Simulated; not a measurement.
Values are calculated unless marked as measured or tabulated.
The actinium ion Ac+, configuration [Rn] 7s2. Level of theory: Dirac Kohn-Sham, PBE, spin-unpolarised, spherical densities, finite nucleus; Fermi nuclear charge, rms radius 5.6697 fm (a radial shooting solver on a logarithmic mesh with Libxc functionals).

Radial electron density D(r) = 4 pi r^2 rho(r):

r (bohr)  D(r) (e/bohr)
0.002362          56.05
0.003227          77.26
0.004444          101.3
0.00612           122.8
0.00836           134.7
0.01151           132.9
0.01586           122.2
0.02166           121.5
0.02983           144.4
0.04108           169.7
0.05612           158.9
0.07728           137.1
0.1064            157.5
0.1454            152.5
0.2002            102.5
0.2757            112.1
0.3767            99.18
0.5188            48.47
0.7144            34.46
0.9839            21.59
1.344             10.86
1.851             6.199
2.549             2.513
3.482             1.062
4.796            0.4459
6.604           0.07875
9.023          0.004124

D(r) has 4 maxima, at r = 0.00935, 0.0441, 0.123, 0.308 bohr, and minima at 0.0189, 0.0779, 0.220 bohr, inside which lie 2.05, 10.93, 30.19 electrons.

The run behind this took 0.21 s on one thread (processor not recorded).
